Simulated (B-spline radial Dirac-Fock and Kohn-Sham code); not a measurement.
Scattering functions of Rf⁹⁰⁺

System: rutherfordium as Rf⁹⁰⁺ in the configuration 1s2 2s2 2p6 3s2 3p2 (predicted ground configuration).

Input file task.json (cfg lists n, l and occupation; rrms is the nuclear radius in fm):

```json
{"items": [{
  "Z": 104,
  "q": 90,
  "cfg": [[1, 0, 2], [2, 0, 2], [2, 1, 6], [3, 0, 2], [3, 1, 2]],
  "A": 267,
  "rrms": 5.9532,
  "do": ["scatter"],
  "s": [0.0, 0.05, 0.06, 0.08, 0.1, 0.12, 0.15, 0.19, 0.24, 0.3, 0.38, 0.47, 0.59, 0.74, 0.93, 1.17, 1.47, 1.84, 2.31, 2.9, 3.63, 4.56, 5.71],
  "pz": [0, 0.1, 0.2, 0.3, 0.4, 0.5, 0.6, 0.8, 1.0, 1.2, 1.4, 1.6, 1.8, 2.0, 2.5, 3.0, 4.0, 5.0, 7.0, 10.0, 15.0, 20.0, 30.0, 40.0, 60.0, 100.0],
  "hv_scatter": [1000, 2000, 17479.3, 20000, 30000, 50000, 500000, 1000000]
}]}
```

Launch: `python xray_run.py task.json out`

These are calculated numbers from a radial finite-basis atomic code; the model is Dirac-Fock densities. f₀ is the Fourier transform of the spherical electron density, S the Waller-Hartree incoherent function, and s = sin θ/λ. The electron scattering factor follows from the Mott-Bethe formula f_e = 0.023934 Å⁻¹·(Z − f₀)/s².

| s (Å⁻¹) | f₀ | S | f_e (Å) |
| --- | --- | --- | --- |
| 0 | 14.000 | 0.000 | – |
| 0.05 | 13.998 | 0.002 | 861.639 |
| 0.06 | 13.998 | 0.003 | 598.365 |
| 0.08 | 13.996 | 0.005 | 336.586 |
| 0.1 | 13.994 | 0.008 | 215.421 |
| 0.12 | 13.991 | 0.012 | 149.602 |
| 0.15 | 13.986 | 0.018 | 95.751 |
| 0.19 | 13.978 | 0.029 | 59.684 |
| 0.24 | 13.965 | 0.047 | 37.411 |
| 0.3 | 13.946 | 0.073 | 23.948 |
| 0.38 | 13.913 | 0.117 | 14.932 |
| 0.47 | 13.867 | 0.178 | 9.766 |
| 0.59 | 13.792 | 0.277 | 6.202 |
| 0.74 | 13.675 | 0.430 | 3.948 |
| 0.93 | 13.494 | 0.664 | 2.505 |
| 1.17 | 13.215 | 1.014 | 1.587 |
| 1.47 | 12.801 | 1.517 | 1.010 |
| 1.84 | 12.211 | 2.196 | 0.649 |
| 2.31 | 11.384 | 3.080 | 0.415 |
| 2.9 | 10.312 | 4.119 | 0.267 |
| 3.63 | 9.065 | 5.214 | 0.172 |
| 4.56 | 7.738 | 6.322 | 0.111 |
| 5.71 | 6.511 | 7.416 | 0.072 |

f₀ starts at the number of electrons, 14, and has fallen to half at s ≈ 5.25 Å⁻¹. The sum of ⟨r²⟩ over the electrons is 0.08240 bohr². For an ion f_e diverges as s goes to zero, because of the net charge.
